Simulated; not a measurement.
Po12+, 72 electrons, occupied as [Xe] 4f14 5d4. Method: scalar-relativistic Kohn-Sham, r2SCAN, spin-polarised, spherical densities, finite nucleus; open shells are filled with parallel spins first (spin-orbit coupling, left out, can overturn this in heavy ions); meta-GGA in the generalised Kohn-Sham scheme; Fermi nuclear charge, rms radius 5.5628 fm; computed with a radial shooting solver on a logarithmic mesh with Libxc functionals.

Normalised radial functions P(r) = r R(r), r in bohr:

r           5d up
0.001179   0.0000
0.001351   0.0000
0.001547   0.0001
0.001773   0.0001
0.002031   0.0001
0.002327   0.0002
0.002666   0.0002
0.003055   0.0003
0.0035     0.0004
0.004009   0.0006
0.004593   0.0009
0.005305   0.0014
0.006078   0.0019
0.006963   0.0028
0.007978   0.0040
0.00914    0.0056
0.01047    0.0080
0.012      0.0113
0.01374    0.0159
0.01575    0.0222
0.01804    0.0308
0.02067    0.0424
0.02368    0.0578
0.02713    0.0779
0.03108    0.1037
0.03561    0.1359
0.0408     0.1750
0.04674    0.2208
0.05355    0.2719
0.06135    0.3255
0.07029    0.3765
0.08053    0.4177
0.09226    0.4397
0.1057     0.4317
0.1211     0.3832
0.1387     0.2867
0.159      0.1412
0.1821    -0.0443
0.2086    -0.2496
0.239     -0.4432
0.2739    -0.5866
0.3138    -0.6422
0.3595    -0.5832
0.4151    -0.3889
0.4756    -0.1000
0.5449     0.2503
0.6243     0.6071
0.7153     0.9100
0.8195     1.1084
0.9388     1.1737
1.076      1.1052
1.232      0.9307
1.412      0.6993
1.617      0.4654
1.853      0.2713
2.123      0.1365
2.432      0.0582
2.787      0.0206
3.193      0.0059

5d up: eigenvalue -225.40 eV, 2 radial nodes at r = 0.177, 0.495 bohr, <r> = 1.01 bohr, 90 % of the charge inside 1.45 bohr.

Timing: the run behind this took 0.24 s on one thread (processor not recorded).
